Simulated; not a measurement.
Values are calculated unless marked as measured or tabulated.
Problem. These are the eigenvalues of the occupied orbitals of an atom or ion with whole-number occupations (hartree). Level of theory: scalar-relativistic Kohn-Sham, BLYP, spin-polarised, spherical densities, finite nucleus; Fermi nuclear charge, rms radius of each element as measured or else 0.836 A^(1/3) + 0.57 fm (a radial shooting solver on a logarithmic mesh with Libxc functionals).

orbital  eigenvalue
1s up     -4267.539
1s down   -4267.536
2s up     -803.9075
2s down   -803.8981
2p up     -669.6518
2p down   -669.6428
3s up     -208.3510
3s down   -208.3458
3p up     -171.0552
3p down   -171.0495
3d up     -138.5704
3d down   -138.5625
4s up     -58.36110
4s down   -58.35074
4p up     -46.15884
4p down   -46.14892
4d up     -33.84291
4d down   -33.83152
4f up     -20.79629
4f down   -20.78409
5s up     -18.30575
5s down   -18.26367
5p up     -14.45977
5p down   -14.41279
5d up     -10.34556
5d down   -10.29430
6s up      -7.72744
6s down    -7.66329
6p up      -6.46358

Which element is it, and in what charge state? The configuration may be excited. Open shells, if any, are filled with parallel spins first.

Solution. Z = 92, uranium, charge +12: U12+ in [Xe] 4f14 5d9 6s2 6p1. The list shows which subshells hold electrons but not how many an open one holds; the 1s level, -4267.5 hartree, gives Z - s = 92.4 by -(Z - s)^2/2, which with screening and relativity narrows Z to a few neighbours, and the depths of the outer levels then fix element, charge and occupations together.

Cost: the run behind this needed 0.22 s (wall time) on one thread (processor not recorded).
